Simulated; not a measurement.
Reactions of `F[SiH2]O[SiH2]F`.

Program: an electronic-structure code. Geometries: PBE0-D4/def2-TZVP. ΔE: electronic, gas phase. CBS: MP2 limit from def2 TZ/QZ plus the TZ coupled-cluster correction, frozen cores. This one scheme is used for every species. Functionals use def2-TZVPP. For Ge outer-core shells are correlated without core-valence functions, which leaves a few kJ/mol of doubt a bond. Scalar relativity is left out up to krypton. One conformer a species, not always the lowest.

```
                                                            reaction  PBE-D4 (kcal/mol)  CCSD(T)/CBS(def2) (kcal/mol)
       `F[SiH2]O[SiH2]F` + `CC(=O)O` → `CC(=O)O[SiH2]F` + `O[SiH2]F`                6.7                           7.1
     `F[SiH2]O[SiH2]F` + `N[SiH2]S` → `N[SiH2]S[SiH2]F` + `O[SiH2]F`                7.8                          12.3
     `F[SiH2]O[SiH2]F` + `O[SiH2]S` → `O[SiH2]S[SiH2]F` + `O[SiH2]F`                8.8                          13.2
                   `F[SiH2]O[SiH2]F` + NH₃ → `N[SiH2]F` + `O[SiH2]F`               11.3                          13.7
   `F[SiH2]O[SiH2]F` + `CO[SiH2]S` → `CO[SiH2]S[SiH2]F` + `O[SiH2]F`                6.7                          11.3
                   `F[SiH2]O[SiH2]F` + H₂O → `O[SiH2]F` + `O[SiH2]F`                2.4                           4.4
                              `F[SiH2]O[SiH2]F` → `O[SiH2][SiH](F)F`               29.4                          37.3
               `F[SiH2]O[SiH2]F` + `NBO` → `NBO[SiH2]F` + `O[SiH2]F`                2.7                           3.1
 `F[SiH2]O[SiH2]F` + `O[SiH](F)S` → `O[SiH](F)S[SiH2]F` + `O[SiH2]F`                8.8                          13.3
`F[SiH2]O[SiH2]F` + `[NH2][GeH3]` → `F[SiH2][NH][GeH3]` + `O[SiH2]F`                8.7                          10.2
```

Largest T1 diagnostic: 0.015, for `CC(=O)O`.

Wall times of runs on species here (3 to 13 atoms): PBE-D4/def2-TZVPP single point (20 runs), 0.25 to 4.5 s each on 2 to 4 threads, plus one NVIDIA H100 GPU for one of the runs; PBE0-D4/def2-TZVP vibrational analysis (15 runs), 0.8 s to 4.9 min each on 2 to 4 threads, plus one NVIDIA H100 GPU for 2 of the runs. They ran on various AMD EPYC, Arm Neoverse and Intel Xeon processors (where recorded). Some hosts and some GPUs were shared, so the times are rough. The program was a development build.
